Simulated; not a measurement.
Ac57+, 32 electrons, occupied as [Ar] 3d10 4s2 4p2.

All-electron calculation, Dirac Kohn-Sham, LB94 model potential, spin-unpolarised, spherical densities, finite nucleus; open shells fill j = l - 1/2 first; Fermi nuclear charge, rms radius 5.6697 fm. Program: a radial shooting solver on a logarithmic mesh with Libxc functionals.

Energy parts (eV):
| part | energy |
|---|---|
| kinetic | 773162.13 |
| electron-nucleus | -1502559.57 |
| Hartree | 107964.03 |
(The LB94 potential has no energy functional, so no total or exchange-correlation energy is given.)

Orbitals (lengths in bohr, moments of r in powers of bohr; <r^-3> diverges for s and p1/2; r(max) is where P^2 peaks; r(90%) holds 90 % of the orbital's charge):
1s1/2: occ. 2; eigenvalue (eV) -110427.5; r(max) 0.008611; r(90%) 0.0264; small-component weight 1.18e-01
2s1/2: occ. 2; eigenvalue (eV) -23067.94; r(max) 0.05095; r(90%) 0.0935; small-component weight 2.77e-02
2p1/2: occ. 2; eigenvalue (eV) -22385.55; r(max) 0.03660; r(90%) 0.0811; small-component weight 2.79e-02
2p3/2: occ. 4; eigenvalue (eV) -19100.06; r(max) 0.04516; r(90%) 0.0940; <r^-3> 31650; small-component weight 2.39e-02
3s1/2: occ. 2; eigenvalue (eV) -8077.862; r(max) 0.1426; r(90%) 0.224; small-component weight 9.75e-03
3p1/2: occ. 2; eigenvalue (eV) -7770.133; r(max) 0.1320; r(90%) 0.215; small-component weight 9.72e-03
3p3/2: occ. 4; eigenvalue (eV) -6992.499; r(max) 0.1485; r(90%) 0.238; <r^-3> 8065; small-component weight 8.60e-03
3d3/2: occ. 4; eigenvalue (eV) -6504.597; r(max) 0.1140; r(90%) 0.212; <r^-3> 1439; small-component weight 8.46e-03
3d5/2: occ. 6; eigenvalue (eV) -6341.149; r(max) 0.1185; r(90%) 0.218; <r^-3> 1129; small-component weight 8.17e-03
4s1/2: occ. 2; eigenvalue (eV) -3967.476; r(max) 0.2995; r(90%) 0.427; small-component weight 4.47e-03
4p1/2: occ. 2; eigenvalue (eV) -3833.188; r(max) 0.2932; r(90%) 0.424; small-component weight 4.42e-03
4p3/2: occ. 0; eigenvalue (eV) -3563.143; r(max) 0.3188; r(90%) 0.455; <r^-3> 2902; small-component weight 4.05e-03
4d3/2: occ. 0; eigenvalue (eV) -3358.424; r(max) 0.2998; r(90%) 0.443; <r^-3> 520.4; small-component weight 3.90e-03
4d5/2: occ. 0; eigenvalue (eV) -3300.909; r(max) 0.3067; r(90%) 0.451; <r^-3> 403.0; small-component weight 3.81e-03
5s1/2: occ. 0; eigenvalue (eV) -2365.819; r(max) 0.5240; r(90%) 0.698; small-component weight 2.57e-03

The highest occupied level is 4p1/2 at -3833.2 eV. The electron density at the nucleus is 4.861e+06 e/bohr^3. For comparison, the ionisation energy in NIST's Atomic Spectra Database is 3811 eV (theoretical). In exact Kohn-Sham theory the highest level is minus the ionisation energy, but local and semilocal functionals leave it too shallow, through self-interaction and a potential that decays too fast; potentials with the right tail come closer. Summed over all electrons, <r^2> = 0.8818 bohr^2, which gives a Langevin (diamagnetic) susceptibility term of -0.698 x 10^-6 cm^3/mol. The density falls to 0.001 e/bohr^3 at r = 0.76 bohr.

Beside tabulated values, note that spin-unpolarised runs miss the spin-polarisation part of the exchange energy of open shells.

The calculation behind this needed 0.09 s of wall time on one thread (processor not recorded).
